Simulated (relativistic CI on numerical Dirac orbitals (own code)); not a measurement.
## Md23+: computed level list

Computed by Dirac-Coulomb-Breit CI, KLI orbitals optimised for each configuration, a model potential for QED, unscaled Slater integrals (own radial code, finite nucleus).

Configurations in the expansion (outside the closed core [Kr] 4d10 4f14): 5s2.5p6.5d10, 5s2.5p6.5d9.5f, 5s2.5p6.5d9.6s, 5s2.5p6.5d9.5g, 5s2.5p5.5d10.5f, 5s2.5p6.5d9.6p, 5s2.5p6.5d9.6d, 5s2.5p5.5d10.5g, 5s.5p6.5d10.5f, 5s2.5p5.5d10.6s, 5s2.5p6.5d9.7s, 5s2.5p6.5d9.6f, 5s2.5p6.5d9.7p, 5s.5p6.5d10.5g, 5s2.5p5.5d10.6p, 5s2.5p6.5d9.7d, 5s2.5p6.5d9.6g, 5s2.5p6.5d9.8s, 5p6.5d10.5f2, 5p6.5d9.5f3, 5p6.5d9.5f2.6s, 5p6.5d9.5f2.5g, 5p5.5d10.5f3, 5p6.5d9.5f2.6p, 5p6.5d9.5f2.6d. Double excitations out of closed p, d and f shells are left out; levels of such configurations are missing from the list, as are those of other unlisted configurations, and high levels can miss mixing partners. These lack a partner that the ground configuration has and come out too high: 5s2.5p5.5d10.5g, 5s2.5p5.5d10.6s, 5s2.5p6.5d9.7s, 5s2.5p6.5d9.6f, 5s2.5p6.5d9.7p.

| No. | Configuration | Term | J | E (eV) | % | Landé g | Lifetime (s) |
| --- | --- | --- | --- | --- | --- | --- | --- |
| 1 | 5s2.5p6.5d10 | 1S | 0 | 0.000 | 100 |  |  |
| 2 | 5s2.5p6.5d9.6s | 3D | 3 | 144.965 | 100 | 1.332 |  |
| 3 | 5s2.5p6.5d9.5f | 3P° | 0 | 145.914 | 100 |  | 2.75e+12 |
| 4 | 5s2.5p6.5d9.6s | 1D | 2 | 146.089 | 55 | 1.073 | 7.83e-08 |
| 5 | 5s2.5p6.5d9.5f | 3P° | 1 | 147.699 | 81 | 1.306 | 1.65e-09 |
| 6 | 5s2.5p6.5d9.5f | 3H° | 5 | 150.551 | 58 | 1.024 | 2.73e+07 |
| 7 | 5s2.5p6.5d9.5f | 3D° | 2 | 150.674 | 51 | 1.201 | 1.71e-05 |
| 8 | 5s2.5p6.5d9.5f | 3F° | 3 | 152.610 | 58 | 1.099 | 7.70e-06 |
| 9 | 5s2.5p6.5d9.5f | 3H° | 6 | 152.954 | 100 | 1.165 | 1.05e-02 |
| 10 | 5s2.5p6.5d9.5f | 3G° | 4 | 153.124 | 48 | 1.030 | 2.60e-04 |
| 11 | 5s2.5p6.5d9.5f | 1D° | 2 | 153.947 | 52 | 1.027 | 2.18e-05 |
| 12 | 5s2.5p6.5d9.5f | 3F° | 4 | 156.237 | 63 | 1.147 | 2.60e-05 |
| 13 | 5s2.5p6.5d9.5f | 3G° | 5 | 157.450 | 80 | 1.158 | 1.60e-03 |
| 14 | 5s2.5p6.5d9.5f | 1F° | 3 | 158.299 | 43 | 1.101 | 1.21e-05 |
| 15 | 5s2.5p6.5d9.5f | 3D° | 1 | 161.145 | 78 | 0.700 | 6.47e-12 |
| 16 | 5s2.5p6.5d9.6s | 3D | 1 | 163.147 | 100 | 0.496 | 5.25e-06 |
| 17 | 5s2.5p6.5d9.6s | 3D | 2 | 163.969 | 55 | 1.089 | 6.42e-08 |
| 18 | 5s2.5p6.5d9.5f | 3H° | 4 | 168.041 | 79 | 0.843 | 2.18e-05 |
| 19 | 5s2.5p6.5d9.5f | 1D° | 2 | 169.104 | 48 | 0.994 | 2.42e-07 |
| 20 | 5s2.5p6.5d9.5f | 3D° | 2 | 171.258 | 48 | 1.104 | 1.90e-07 |
| 21 | 5s2.5p6.5d9.5f | 3G° | 3 | 172.646 | 72 | 0.828 | 1.61e-07 |
| 22 | 5s2.5p6.5d9.5f | 1H° | 5 | 172.933 | 43 | 1.045 | 1.84e-05 |
| 23 | 5s2.5p6.5d9.5f | 1F° | 3 | 174.987 | 38 | 1.131 | 5.08e-08 |
| 24 | 5s2.5p6.5d9.5f | 3G° | 4 | 175.275 | 47 | 1.071 | 2.15e-06 |
| 25 | 5s2.5p6.5d9.6p | 3P° | 2 | 181.433 | 53 | 1.308 | 6.36e-11 |
| 26 | 5s2.5p6.5d9.6p | 3F° | 3 | 182.264 | 46 | 1.105 | 5.98e-11 |
| 27 | 5s2.5p6.5d9.5f | 1P° | 1 | 197.159 | 57 | 0.930 | 3.85e-13 |
| 28 | 5s2.5p6.5d9.6p | 3F° | 2 | 199.908 | 77 | 0.757 | 6.01e-11 |
| 29 | 5s2.5p6.5d9.5f | 1P° | 1 | 204.474 | 39 | 0.919 | 1.80e-13 |
| 30 | 5s2.5p6.5d9.6p | 3F° | 4 | 220.932 | 100 | 1.248 | 6.89e-12 |
| 31 | 5s2.5p6.5d9.6p | 1D° | 2 | 221.630 | 49 | 1.198 | 7.16e-12 |
| 32 | 5s2.5p6.5d9.6p | 1P° | 1 | 221.728 | 60 | 1.144 | 7.32e-13 |
| 33 | 5s2.5p6.5d9.6p | 3D° | 3 | 223.089 | 72 | 1.239 | 6.38e-12 |
| 34 | 5s2.5p6.5d9.6p | 3P° | 0 | 237.513 | 100 |  | 7.41e-12 |
| 35 | 5s2.5p6.5d9.6p | 3D° | 1 | 239.600 | 47 | 0.986 | 4.13e-12 |
| 36 | 5s2.5p6.5d9.6p | 3F° | 3 | 239.747 | 52 | 1.067 | 6.83e-12 |
| 37 | 5s2.5p6.5d9.6p | 3D° | 2 | 240.930 | 54 | 1.062 | 6.51e-12 |
| 38 | 5s2.5p6.5d9.6d | 3S | 1 | 274.034 | 48 | 1.658 | 2.25e-12 |
| 39 | 5s2.5p6.5d9.6d | 3G | 4 | 276.107 | 52 | 1.041 | 2.01e-12 |
| 40 | 5s2.5p6.5d9.6d | 3D | 2 | 276.468 | 50 | 1.206 | 2.09e-12 |
| 41 | 5s2.5p6.5d9.6d | 3F | 3 | 277.421 | 48 | 1.093 | 2.00e-12 |
| 42 | 5s2.5p6.5d9.6d | 1P | 1 | 281.835 | 55 | 1.112 | 3.47e-12 |
| 43 | 5s2.5p6.5d9.6d | 3G | 5 | 282.563 | 100 | 1.199 | 3.11e-12 |
| 44 | 5s2.5p6.5d9.6d | 3D | 3 | 283.803 | 59 | 1.186 | 3.22e-12 |
| 45 | 5s2.5p6.5d9.6d | 1D | 2 | 283.834 | 48 | 1.177 | 3.29e-12 |
| 46 | 5s2.5p6.5d9.6d | 3F | 4 | 284.502 | 81 | 1.201 | 3.19e-12 |
| 47 | 5s2.5p6.5d9.6d | 3P | 0 | 287.325 | 86 |  | 2.80e-12 |
| 48 | 5s2.5p6.5d9.5g | 3D | 1 | 290.895 | 57 | 0.499 | 1.12e-11 |
| 49 | 5s2.5p6.5d9.5g | 3D | 2 | 294.071 | 52 | 1.080 | 7.42e-12 |
| 50 | 5s2.5p6.5d9.6d | 3D | 1 | 294.077 | 49 | 0.845 | 2.09e-12 |
| 51 | 5s2.5p6.5d9.6d | 3G | 3 | 294.242 | 82 | 0.796 | 1.98e-12 |
| 52 | 5s2.5p6.5d9.6d | 3F | 2 | 295.986 | 65 | 0.806 | 2.03e-12 |
| 53 | 5s2.5p6.5d9.5g | 3D | 3 | 297.992 | 38 | 1.202 | 4.50e-12 |
| 54 | 5s2.5p6.5d9.6d | 3P | 1 | 300.148 | 53 | 1.379 | 3.19e-12 |
| 55 | 5s2.5p6.5d9.5g | 3G | 4 | 301.058 | 25 | 1.076 | 2.22e-12 |
| 56 | 5s2.5p6.5d9.5g | 3G | 3 | 301.260 | 28 | 0.925 | 2.62e-12 |
| 57 | 5s2.5p6.5d9.6d | 3G | 4 | 301.394 | 32 | 1.071 | 2.96e-12 |
| 58 | 5s2.5p5.5d10.6s | 3P° | 2 | 301.599 | 99 | 1.498 | 8.45e-13 |
| 59 | 5s2.5p6.5d9.5g | 3G | 5 | 301.726 | 54 | 1.179 | 1.92e-12 |
| 60 | 5s2.5p6.5d9.6d | 3D | 2 | 301.803 | 49 | 1.139 | 3.25e-12 |
| 61 | 5s2.5p6.5d9.5g | 3I | 7 | 302.564 | 100 | 1.142 | 1.14e-12 |
| 62 | 5s2.5p6.5d9.6d | 3F | 3 | 302.595 | 51 | 1.085 | 3.18e-12 |
| 63 | 5s2.5p5.5d10.6s | 1P° | 1 | 303.086 | 66 | 1.167 | 3.58e-13 |
| 64 | 5s2.5p6.5d9.6d | 1S | 0 | 303.223 | 85 |  | 2.05e-12 |
| 65 | 5s2.5p6.5d9.5g | 3I | 6 | 303.338 | 55 | 1.013 | 1.08e-12 |
| 66 | 5s2.5p6.5d9.5g | 1G | 4 | 304.966 | 36 | 1.073 | 1.90e-12 |
| 67 | 5s2.5p6.5d9.5g | 1H | 5 | 305.982 | 43 | 0.977 | 1.05e-12 |
| 68 | 5s2.5p6.5d9.5g | 3H | 6 | 306.284 | 80 | 1.134 | 1.10e-12 |
| 69 | 5s2.5p6.5d9.5g | 3F | 2 | 307.854 | 63 | 0.790 | 1.93e-12 |
| 70 | 5s2.5p5.5d10.5f | 1G | 4 | 310.430 | 26 | 0.982 | 6.98e-13 |

Energies count from the lowest computed level; ° marks odd parity; lifetimes are radiative, by E1, M1, E2, M2, E3 decay to levels of this space only; some are left blank where a channel outside the calculation adds to the decay or the decay crosses a small, uncertain gap.

The mean weight of the leading LS term, summed over parents, in these 70 levels is 62 %, and that of the leading jj configuration (from the same eigenvectors) 88 %, so jj coupling describes them better and the LS labels are nominal.

At this charge energies of transitions that change n are usually good to better than 1 %, and those within a shell (Δn = 0) to a few per cent.

LS names give the leading component of a level, which can be under half, so a name can repeat, a term be missing and a line seem to break the LS rules.

The run behind this needed 7.7 s (wall time) on one thread of Intel Xeon Platinum 8259CL (Skylake/Cascade Lake). The host was shared with other jobs.
